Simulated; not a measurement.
Results of a calculation; reference values are marked as such.
All-electron atom: Ac4+ in [Hg] 6p3 7s2 (not the ground configuration).

Level of theory: scalar-relativistic Kohn-Sham, PBEsol, spin-polarised, spherical densities, point nucleus; open shells are filled with parallel spins first (spin-orbit coupling, left out, can overturn this in heavy ions) (a radial shooting solver on a logarithmic mesh with Libxc functionals).

Energy parts (hartree):
| part | energy |
|---|---|
| total | -25692.6553 |
| kinetic | 29852.4985 |
| electron-nucleus | -64602.0243 |
| Hartree | 9493.7822 |
| exchange-correlation | -436.9116 |

Orbitals (lengths in bohr, moments of r in powers of bohr):
1s up: occ. 1; eigenvalue (hartree) -3937.154; <r> 0.01432; <1/r> 116.0
1s down: occ. 1; eigenvalue (hartree) -3937.149; <r> 0.01432; <1/r> 116.0
2s up: occ. 1; eigenvalue (hartree) -728.1967; <r> 0.06017; <1/r> 27.30
2s down: occ. 1; eigenvalue (hartree) -728.1943; <r> 0.06017; <1/r> 27.30
2p up: occ. 3; eigenvalue (hartree) -611.5430; <r> 0.05563; <1/r> 23.15
2p down: occ. 3; eigenvalue (hartree) -611.5393; <r> 0.05563; <1/r> 23.15
3s up: occ. 1; eigenvalue (hartree) -182.8295; <r> 0.1552; <1/r> 10.08
3s down: occ. 1; eigenvalue (hartree) -182.8265; <r> 0.1552; <1/r> 10.08
3p up: occ. 3; eigenvalue (hartree) -150.1788; <r> 0.1588; <1/r> 8.907
3p down: occ. 3; eigenvalue (hartree) -150.1755; <r> 0.1588; <1/r> 8.907
3d up: occ. 5; eigenvalue (hartree) -120.4685; <r> 0.1442; <1/r> 8.296
3d down: occ. 5; eigenvalue (hartree) -120.4654; <r> 0.1442; <1/r> 8.296
4s up: occ. 1; eigenvalue (hartree) -46.65868; <r> 0.3377; <1/r> 4.385
4s down: occ. 1; eigenvalue (hartree) -46.65391; <r> 0.3377; <1/r> 4.385
4p up: occ. 3; eigenvalue (hartree) -35.98350; <r> 0.3626; <1/r> 3.884
4p down: occ. 3; eigenvalue (hartree) -35.97841; <r> 0.3626; <1/r> 3.884
4d up: occ. 5; eigenvalue (hartree) -24.77368; <r> 0.3774; <1/r> 3.506
4d down: occ. 5; eigenvalue (hartree) -24.76808; <r> 0.3774; <1/r> 3.507
4f up: occ. 7; eigenvalue (hartree) -12.71066; <r> 0.3786; <1/r> 3.154
4f down: occ. 7; eigenvalue (hartree) -12.70473; <r> 0.3786; <1/r> 3.155
5s up: occ. 1; eigenvalue (hartree) -11.29869; <r> 0.7132; <1/r> 1.947
5s down: occ. 1; eigenvalue (hartree) -11.28616; <r> 0.7132; <1/r> 1.947
5p up: occ. 3; eigenvalue (hartree) -8.07033; <r> 0.8037; <1/r> 1.682
5p down: occ. 3; eigenvalue (hartree) -8.05720; <r> 0.8028; <1/r> 1.683
5d up: occ. 5; eigenvalue (hartree) -4.57055; <r> 0.9562; <1/r> 1.378
5d down: occ. 5; eigenvalue (hartree) -4.54745; <r> 0.9508; <1/r> 1.384
6s up: occ. 1; eigenvalue (hartree) -3.04068; <r> 1.540; <1/r> 0.8517
6s down: occ. 1; eigenvalue (hartree) -2.94341; <r> 1.531; <1/r> 0.8610
6p up: occ. 3; eigenvalue (hartree) -2.20402; <r> 1.813; <1/r> 0.7132
6p down: occ. 0; eigenvalue (hartree) -2.09620; <r> 1.825; <1/r> 0.7111
6d up: occ. 0; eigenvalue (hartree) -1.31860; <r> 2.373; <1/r> 0.5403
6d down: occ. 0; eigenvalue (hartree) -1.24261; <r> 2.470; <1/r> 0.5146
7s up: occ. 1; eigenvalue (hartree) -1.18525; <r> 3.075; <1/r> 0.4203
7s down: occ. 1; eigenvalue (hartree) -1.16438; <r> 3.136; <1/r> 0.4081
7p up: occ. 0; eigenvalue (hartree) -0.92441; <r> 3.601; <1/r> 0.3583
7p down: occ. 0; eigenvalue (hartree) -0.91291; <r> 3.637; <1/r> 0.3559

The highest occupied level is 7s down at -31.684 eV. The configuration is held as typed, so some empty levels lie below it. Spin moment in Bohr magnetons: 3. Summed over all electrons, <r^2> = 58.97 bohr^2, which gives a Langevin (diamagnetic) susceptibility term of -46.7 x 10^-6 cm^3/mol. The density falls to 0.001 e/bohr^3 at r = 4.49 bohr.

Run time: the run behind this took 0.42 s of wall time on one thread (processor not recorded).
